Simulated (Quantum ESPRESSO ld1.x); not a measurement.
All-electron atom: Md17+ in [Hg] 5f4. All-electron calculation, Dirac Kohn-Sham, PBEsol, spin-unpolarised, spherical densities, point nucleus; open shells fill j = l - 1/2 first. Program: ld1.x of Quantum ESPRESSO 7.5.

Radial electron density D(r) = 4 pi r^2 rho(r):

```
   r/bohr * D(r) (the largest magnitude, 200, reaches the edge; | marks zero)
0.0007532 |       *
0.0009966 |          *
 0.001319 |              *
 0.001745 |                   *
  0.00229 |                         *
  0.00303 |                               *
 0.004009 |                                      *
 0.005305 |                                           *
 0.007019 |                                             *
 0.009213 |                                            *
  0.01219 |                                        *
  0.01613 |                                      *
  0.02134 |                                          *
  0.02824 |                                                  *
  0.03706 |                                                      *
  0.04904 |                                                 *
  0.06489 |                                            *
  0.08585 |                                                  *
   0.1127 |                                                     *
   0.1491 |                                       *
   0.1973 |                                   *
    0.261 |                                        *
   0.3454 |                          *
   0.4533 |               *
   0.5998 |             *
   0.7936 |        *
     1.05 |  *
    1.389 |*
    1.824 *
    2.413 *
```

D(r) has 4 maxima, at r = 0.00725, 0.0365, 0.103, 0.251 bohr, and minima at 0.0157, 0.0644, 0.181 bohr, inside which lie 2.13, 10.78, 30.23 electrons.

Run time: the run behind this took 2 s (wall time) on one thread (processor not recorded).
